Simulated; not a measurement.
Reactions of `C[SiH2]C(O)F`.

Calculated with an electronic-structure code (gas phase, PBE0-D4/def2-TZVP geometries, no zero-point term in ΔE). CCSD(T)/CBS is the MP2 limit (def2-TZVPP, def2-QZVPP) plus CCSD(T) − MP2 in def2-TZVPP, frozen cores. This one scheme is used for every species. DFT in def2-TZVPP. B3LYP here is the variant with VWN-RPA as its local correlation; programs differ in this. For Br, Se outer-core shells are correlated without core-valence functions, which leaves a few kJ/mol of doubt a bond. Scalar relativity is left out up to krypton. One conformer a species, not always the lowest.

```csv
reaction,B3LYP-D4 (kcal/mol)
`C[SiH2]C(O)F` + `C#CSS` → `C#CSS[SiH2]C` + `OCF`,-20.8
`C[SiH2]C(O)F` + `B[SeH]` → `B[Se][SiH2]C` + `OCF`,-19.7
`C[SiH2]C(O)F` + ethanol → `CCOC(O)F` + `C[SiH3]`,-2.2
`C[SiH2]C(O)F` + `[NH2][AlH2]` → `C[SiH2][NH][AlH2]` + `OCF`,-19.0
`C[SiH2]C(O)F` + `O[SiH](F)[SeH]` → `C[Se][SiH](O)F` + `OC(F)[SiH3]`,12.3
`C[SiH2]C(O)F` + `NCF` → `C[SiH2]NCF` + `OCF`,-16.3
`C[SiH2]C(O)F` + H–F → `C[SiH2]C(F)F` + H₂O,1.4
`C[SiH2]C(O)F` + `N[SiH](O)S` → `CS[SiH](N)O` + `OC(F)[SiH3]`,14.0
`C[SiH2]C(O)F` + HBr → `C[SiH2]C(F)Br` + H₂O,-0.9
`C[SiH2]C(O)F` → `CO[SiH](C)F`,-75.9
```

(1) Give the CCSD(T)/CBS values in the same order. (Estimate.)

Largest T1 diagnostic: 0.014, for `C#CSS`.

Answers

(1) The program gave: -21.7, -21.2, -1.8, -19.8, 12.8, -16.9, 2.5, 14.6, -2.8, -78.1 kcal/mol.

Wall-clock times of runs on species here (2 to 13 atoms): PBE0-D4/def2-TZVPP single point (24 runs), 0.15 to 6.5 s each on 2 to 4 threads, plus one NVIDIA H100 GPU for 2 of the runs; PBE0-D4/def2-TZVP vibrational analysis (14 runs), 0.8 s to 2.8 min each on 2 to 4 threads. They ran on various AMD EPYC, Arm Neoverse and Intel Xeon processors (where recorded). Some hosts and some GPUs were shared, and the program was a development build.
